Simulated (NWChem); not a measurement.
Molecule: BH₄OF; SMILES of its parts BF.O

```xyz
7

B     -0.6904     0.3072     0.0000
H     -1.3008     0.2098     1.0510
H     -1.3008     0.2098    -1.0510
F      0.3382     1.2197     0.0000
O      0.1657    -1.1764     0.0000
H      0.7489    -1.1722     0.7731
H      0.7489    -1.1722    -0.7731
```
Atoms are numbered in this order, from 1.

Computed with NWChem. Pople sets run with spherical d functions. Geometry: optimised at PBE0/def2-SVP. Core excitations by TDA in a window of 1s orbitals, non-relativistic and unshifted: absolute energies depend strongly on the exact-exchange share.

For level O K edge, PBE/6-311G**:

- first 1s excitation (eV): 512.2
- dipole oscillator strength of the first: 0.0085
- first state with f > 0.002 (eV): 512.2
- dipole oscillator strength of that state: 0.0085

Question: Estimate the same quantities for level B K edge, PBE0/6-311G**.

Answer: The first 1s excitation (eV) is 183.2 and the dipole oscillator strength of the first is 0.0132. The first state with f > 0.002 (eV) comes out as 183.2 and the dipole oscillator strength of that state is 0.0132.
